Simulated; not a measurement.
Born–Oppenheimer molecular dynamics of CH₂FOSi (6 atoms, charge 0, multiplicity 2). It starts from a relaxed structure.

All numbers below come from UHF/STO-3G.

| Quantity | Value |
| --- | --- |
| ensemble | NVE (velocity Verlet) |
| time step | 0.25 fs |
| steps asked | 166 |
| starting velocities drawn for | 700 K |
| seed | 935449 |

First frame:

```xyz
6
Properties=species:S:1:pos:R:3
C -0.482 0.923 -0.924
Si -0.375 -0.441 0.258
O 1.183 -0.629 0.859
F -0.635 -1.851 -0.491
H -1.136 1.788 -1.006
H 1.445 0.210 1.304
```

Question: What does the run give?

Answer: All steps were run.

```
steps done                                               : 166
time covered                                             : 41.5 fs
mean temperature over the second half                    : 261 K
spread of the potential energy over the second half      : 6.7 meV per atom
mean potential energy of the second half above the start : 37.9 meV per atom
```

The conserved energy stayed within 0.14 meV per atom of its start (net change 0.077 meV per atom), so the integration is sound. A run of 0.042 ps of so small a system gives no equilibrium averages. Limits of this set-up: minimal basis.

Question: What happens to the structure?

Answer: The same pairs are bonded in the first frame and the last. Pairs count as bonded within 1.25 times the sum of covalent radii (0.12 Å more for H–H). This is one draw of velocities; another would differ in detail.

Question: How do temperature and energy run in time?

Answer: 
```json
{"time (fs)": "0.0", "T (K)": "700", "potential energy less start (eV)": "0.000", "conserved less start (meV/atom)": "0.00"}
{"time (fs)": "3.2", "T (K)": "531", "potential energy less start (eV)": "0.088", "conserved less start (meV/atom)": "0.08"}
{"time (fs)": "6.5", "T (K)": "391", "potential energy less start (eV)": "0.160", "conserved less start (meV/atom)": "0.12"}
{"time (fs)": "9.8", "T (K)": "366", "potential energy less start (eV)": "0.173", "conserved less start (meV/atom)": "0.08"}
{"time (fs)": "13.0", "T (K)": "375", "potential energy less start (eV)": "0.168", "conserved less start (meV/atom)": "0.07"}
{"time (fs)": "16.2", "T (K)": "346", "potential energy less start (eV)": "0.183", "conserved less start (meV/atom)": "0.07"}
{"time (fs)": "19.5", "T (K)": "331", "potential energy less start (eV)": "0.191", "conserved less start (meV/atom)": "0.04"}
{"time (fs)": "22.8", "T (K)": "245", "potential energy less start (eV)": "0.236", "conserved less start (meV/atom)": "0.04"}
{"time (fs)": "26.0", "T (K)": "107", "potential energy less start (eV)": "0.308", "conserved less start (meV/atom)": "0.12"}
{"time (fs)": "29.2", "T (K)": "156", "potential energy less start (eV)": "0.282", "conserved less start (meV/atom)": "0.12"}
{"time (fs)": "32.5", "T (K)": "339", "potential energy less start (eV)": "0.187", "conserved less start (meV/atom)": "0.04"}
{"time (fs)": "35.8", "T (K)": "385", "potential energy less start (eV)": "0.163", "conserved less start (meV/atom)": "0.03"}
{"time (fs)": "39.0", "T (K)": "321", "potential energy less start (eV)": "0.197", "conserved less start (meV/atom)": "0.06"}
```

Time of the run: 65 s on 1 thread of Arm Neoverse V1 (shared host), peak memory 0.077 GiB.
